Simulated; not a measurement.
Sr+, 37 electrons, occupied as [Ar] 3d10 4s2 4p5 5s2 (not the ground configuration).

Calculated with a radial shooting solver on a logarithmic mesh with Libxc functionals: scalar-relativistic Kohn-Sham, BLYP, spin-polarised, spherical densities, finite nucleus; open shells are filled with parallel spins first (spin-orbit coupling, left out, can overturn this in heavy ions); Fermi nuclear charge, rms radius 4.224 fm.

Energy parts (hartree):
total: -3178.92195
kinetic: 3260.07117
electron-nucleus: -7638.49502
Hartree: 1304.47265
exchange-correlation: -104.97076

Orbitals (lengths in bohr, moments of r in powers of bohr):
orbital,occ.,eigenvalue (hartree),<r^2>
1s up,1,-586.3094,0.002067
1s down,1,-586.3052,0.002067
2s up,1,-79.81763,0.03507
2s down,1,-79.81512,0.03507
2p up,3,-70.99166,0.02765
2p down,3,-70.98760,0.02765
3s up,1,-12.74630,0.2781
3s down,1,-12.74116,0.2780
3p up,3,-9.89862,0.2902
3p down,3,-9.89287,0.2900
3d up,5,-5.19365,0.3024
3d down,5,-5.18717,0.3017
4s up,1,-1.94786,2.010
4s down,1,-1.91030,2.017
4p up,3,-1.26111,2.623
4p down,2,-1.22522,2.655
5s up,1,-0.36435,14.42
5s down,1,-0.36068,14.63

The highest occupied level is 5s down at -9.815 eV. The density falls to 0.001 e/bohr^3 at r = 4.88 bohr. The electron density at the nucleus is 6.202e+04 e/bohr^3 (large components only).

The run behind this took 0.18 s of wall time on one thread (processor not recorded).
